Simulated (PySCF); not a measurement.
# Tm(III) with different ligands

Computed with PySCF 2.14.0, PBE0, def2-SVP on the ligands, density fitting, scalar-relativistic core potentials, no spin-orbit coupling, vacuum. The metal has lcecp-1-SVP with ECP58. Each complex is relaxed within the symmetry of a template of the same shape. Distances are means of the shortest metal–ligand contacts, charges and spins Mulliken's; removal energies are rigid, with the ligand's formal charge and no counterpoise, so too large; for an anion taken off a cation in vacuum most of it is the attraction of opposite charges, and multiply charged cations can part far more cheaply with an electron moved from ligand to metal. lcecp potentials hold a fixed number of 4f electrons in the core, out of states, spins and gaps. Ligands: MeCN acetonitrile.

```csv
complex,point group,M–first ligand (Å),charge on M (e),removal of one first-named ligand (eV),"strongest infrared band, degenerate modes summed (cm⁻¹)",unstable modes (below −25 cm⁻¹)
[Tm(MeCN)]3+,C3v,2.086,2.32,8.01,2182,0
[Tm(PH3)]3+,C3v,2.865,2.25,6.11,2420,0
[Tm(H2CO)]3+,C2v,2.027,2.43,6.77,1434,0
[Tm(HCN)]3+,C∞v,2.166,2.48,6.10,2140,0
[Tm(NH3)]3+,C3v,2.272,2.45,6.09,3271,0
```

Task: A further member has point group C2v, M–first ligand (Å) 2.132, charge on M (e) 2.54, removal of one first-named ligand (eV) 5.46, strongest infrared band, degenerate modes summed (cm⁻¹) 3368, unstable modes (below −25 cm⁻¹) 0. Which complex is it?

Result: [Tm(H2O)]3+. This is one of several that fit.

One start shape was tried for each, so a minimum needn't be the lowest isomer.

Run times: 24 timed runs behind this (inputs of 4 to 7 atoms) needed 0.1 to 43 s of wall time each (median 8.9 s), on 2 threads of various Arm Neoverse and Intel Xeon processors. The hosts were shared, so the times are rough.
